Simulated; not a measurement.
Consider the ligand exchange at a Ga–C bond: `O=[C](O)[GaH2]` + `PS` → `S[PH][GaH2]` + `O=CO`.

Program: an electronic-structure code. Geometries: PBE0-D4/def2-TZVP. ΔE: electronic, gas phase. CCSD(T)/CBS is the MP2 limit (def2-TZVPP, def2-QZVPP) plus CCSD(T) − MP2 in def2-TZVPP, frozen cores. This one scheme is used for every species. DFT in def2-TZVPP. For Ga outer-core shells are correlated without core-valence functions, which leaves a few kJ/mol of doubt a bond. Scalar relativity is left out up to krypton. Each species was taken in one conformer, which may not be the lowest. Close contacts that the SMILES don't draw, and that count in the energies: Ga···S 2.53 Å in `S[PH][GaH2]`.

Problem. Is it downhill or uphill in electronic energy at CCSD(T)/CBS, and by how much? (Best estimate.)

Solution. The calculation gave: Downhill: ΔE = -17.7 kcal/mol.

Problem. What do these levels give: CAM-B3LYP-D4, ωB97M-V, PBE, BLYP, r2SCAN, r2SCAN0, LC-ωPBE, HF/def2-TZVPP, CCSD/def2-TZVPP, HF/def2-QZVPP, MP2/CBS(def2), CCSD/CBS(def2)? (Estimate.)

Solution. Computed: CAM-B3LYP-D4 -14.4, ωB97M-V -16.1, PBE -17.4, BLYP -13.1, r2SCAN -18.2, r2SCAN0 -18.4, LC-ωPBE -15.5, HF/def2-TZVPP -11.6, CCSD/def2-TZVPP -16.1, HF/def2-QZVPP -11.1, MP2/CBS(def2) -18.8, CCSD/CBS(def2) -16.5 kcal/mol.

Largest T1 diagnostic among the species: 0.017.

In def2-TZVPP, CCSD(T) changes the Hartree–Fock value by −5.7 kcal/mol (the triples alone add −1.2 kcal/mol) and MP2 changes it by −6.8 kcal/mol. The D4 term adds −1.5 kcal/mol with B3LYP and −0.8 kcal/mol with PBE0; it sums over pairs of atoms, weighted by their polarisabilities, and B3LYP, whose exchange is more repulsive, gets the larger term. From BLYP to BHLYP (50 % exact exchange), in def2-TZVPP and without D4, ΔE moves by −0.9 kcal/mol.

B3LYP here is the variant with VWN-RPA as its local correlation; programs differ in this.

Wall-clock times of runs on species here (5 to 7 atoms): LC-wPBE/def2-TZVPP single point (4 runs), 1.1 to 3.9 s each; CAM-B3LYP-D4/def2-TZVPP single point (4 runs), 1.2 to 5 s each; B97M-V/def2-TZVPP single point (4 runs), 3.7 to 9.5 s each; PBE0-D4/def2-TZVP relaxation (4 runs), 6 s to 2 min each; MP2/def2-QZVPP single point (2 runs), 7.5 to 29 s each; CCSD(T)/def2-QZVPP single point (2 runs), 47 s to 8 min each. They ran on 2 threads of various AMD EPYC, Arm Neoverse and Intel Xeon processors. The hosts were shared, so the times are rough. The program was a development build.
